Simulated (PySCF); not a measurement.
The aim was a calculation of C2H6AlF, singlet, geometry from GFN2-xTB (such geometries of metal compounds can be far from the true shape) with DF-MP2/cc-pVDZ in PySCF.

PySCF was given this input:
```python
from pyscf import gto, scf, mp

mol = gto.Mole()
mol.atom = '''
    Al   -0.018122    0.013841   -0.018150
    C     1.808266   -0.200631   -0.776433
    H     2.235444   -1.187839   -0.587723
    H     2.517574    0.524854   -0.369295
    H     1.788200   -0.049842   -1.860537
    C    -0.745277   -0.556671    1.742736
    H    -1.426969   -1.406597    1.640447
    H    -1.330043    0.248003    2.199605
    H     0.027221   -0.849799    2.455767
    F    -1.105974    0.787233   -1.004459
'''
mol.basis = 'cc-pvdz'
mol.charge = 0
mol.spin = 0
mol.verbose = 4
mol.build()

mf = scf.RHF(mol)
mf = mf.density_fit(auxbasis='def2-universal-jkfit')
mf.kernel()

pt = mp.MP2(mf)
pt.kernel()
pt.frozen = 8
print('E(MP2) = %.10f' % pt.e_tot)
```

Output, abridged:

```
PySCF version 2.14.0

[INPUT] verbose = 4
[INPUT] num. atoms = 10
[INPUT] num. electrons = 40
[INPUT] charge = 0
[INPUT] spin (= nelec alpha-beta = 2S) = 0
[INPUT] symmetry False subgroup None
[INPUT] Mole.unit = angstrom
[INPUT] Symbol           X                Y                Z      unit          X                Y                Z       unit  Magmom
[INPUT]  1 Al    -0.018122000000   0.013841000000  -0.018150000000 AA   -0.034245616829   0.026155699290  -0.034298529161 Bohr   0.0
[INPUT]  2 C      1.808266000000  -0.200631000000  -0.776433000000 AA    3.417127500363  -0.379137642098  -1.467245724074 Bohr   0.0
[INPUT]  3 H      2.235444000000  -1.187839000000  -0.587723000000 AA    4.224376926802  -2.244690390077  -1.110635507108 Bohr   0.0
[INPUT]  4 H      2.517574000000   0.524854000000  -0.369295000000 AA    4.757525358326   0.991830315382  -0.697866409171 Bohr   0.0
[INPUT]  5 H      1.788200000000  -0.049842000000  -1.860537000000 AA    3.379208255947  -0.094187729501  -3.515905374620 Bohr   0.0
[INPUT]  6 C     -0.745277000000  -0.556671000000   1.742736000000 AA   -1.408369416937  -1.051955731488   3.293293747420 Bohr   0.0
[INPUT]  7 H     -1.426969000000  -1.406597000000   1.640447000000 AA   -2.696580598244  -2.658083097635   3.099995551864 Bohr   0.0
[INPUT]  8 H     -1.330043000000   0.248003000000   2.199605000000 AA   -2.513417003895   0.468657748071   4.156651032224 Bohr   0.0
[INPUT]  9 H      0.027221000000  -0.849799000000   2.455767000000 AA    0.051440234837  -1.605887370929   4.640727055745 Bohr   0.0
[INPUT] 10 F     -1.105974000000   0.787233000000  -1.004459000000 AA   -2.089987960890   1.487654766220  -1.898152413354 Bohr   0.0

nuclear repulsion = 151.509376547302
number of shells = 38
number of NR pGTOs = 161
number of NR cGTOs = 90
basis = cc-pvdz
ecp = {}

******** <class 'pyscf.df.df_jk.DFRHF'> ********
method = DFRHF
initial guess = minao
damping factor = 0
level_shift factor = 0
DIIS = <class 'pyscf.scf.diis.CDIIS'>
diis_start_cycle = 1
diis_space = 8
diis_damp = 0
SCF conv_tol = 1e-09
SCF conv_tol_grad = None
SCF max_cycles = 50
direct_scf = False
Set gradient conv threshold to 3.16228e-05
Initial guess from minao.
******** <class 'pyscf.df.df.DF'> ********
auxbasis = def2-universal-jkfit
init E= -420.59289831952
  HOMO = -0.288190750558318  LUMO = 0.0260544881034401  gap/eV = 8.55105
cycle= 1 E= -420.605514859271  delta_E= -0.0126  |g|= 0.548  |ddm|= 2.37
  HOMO = -0.401817027302834  LUMO = 0.080413680190623  gap/eV = 13.12217
cycle= 2 E= -420.658595005105  delta_E= -0.0531  |g|= 0.344  |ddm|= 0.584
  HOMO = -0.399786755378951  LUMO = 0.0837797691716453  gap/eV = 13.15852
cycle= 3 E= -420.677455552834  delta_E= -0.0189  |g|= 0.0414  |ddm|= 0.194
  HOMO = -0.400932289802099  LUMO = 0.0863342820225323  gap/eV = 13.25920
cycle= 4 E= -420.678331831963  delta_E= -0.000876  |g|= 0.0055  |ddm|= 0.0688
  HOMO = -0.401595483271691  LUMO = 0.085929628640435  gap/eV = 13.26623
cycle= 5 E= -420.678352467503  delta_E= -2.06e-05  |g|= 0.00141  |ddm|= 0.0113
  HOMO = -0.402103920954151  LUMO = 0.0858352845665937  gap/eV = 13.27750
cycle= 6 E= -420.678353885953  delta_E= -1.42e-06  |g|= 0.000434  |ddm|= 0.00334
  HOMO = -0.402058211392725  LUMO = 0.0858376332944699  gap/eV = 13.27632
cycle= 7 E= -420.678353979754  delta_E= -9.38e-08  |g|= 0.00012  |ddm|= 0.000713
  HOMO = -0.402094958591653  LUMO = 0.0858288015220898  gap/eV = 13.27708
cycle= 8 E= -420.678353988376  delta_E= -8.62e-09  |g|= 1.98e-05  |ddm|= 0.000242
  HOMO = -0.402092272903949  LUMO = 0.0858302588515363  gap/eV = 13.27705
cycle= 9 E= -420.678353988617  delta_E= -2.41e-10  |g|= 4.46e-06  |ddm|= 3.69e-05
  HOMO = -0.402092949967117  LUMO = 0.0858296722748566  gap/eV = 13.27705
Extra cycle  E= -420.678353988625  delta_E= -8.53e-12  |g|= 1.79e-06  |ddm|= 6.71e-06
converged SCF energy = -420.678353988625

******** <class 'pyscf.mp.dfmp2.DFRMP2'> ********
nocc = 20, nmo = 90
E(DFRMP2) = -421.237624946527  E_corr = -0.559270957901859
E(SCS-DFRMP2) = -421.233377365442  E_corr = -0.555023376817217
E_corr(same-spin) = -0.133963583844246
E_corr(oppo-spin) = -0.425307374057613
E(MP2) = -421.2376249465
```

### Question
What went wrong, and how is it mended?

### Answer
frozen was set behind kernel(). The run ends without an error, but with the wrong result: -421.23762 Eh against -421.22341 Eh for the correct input (-8.92 kcal/mol). Signs: MP2 correlation energy -0.5593 Eh in place of -0.5451 Eh. Mend: set it ahead of kernel().
```diff
-pt = mp.MP2(mf)
+pt = mp.MP2(mf, frozen=8)
 pt.kernel()
-pt.frozen = 8
 print('E(MP2) = %.10f' % pt.e_tot)
```
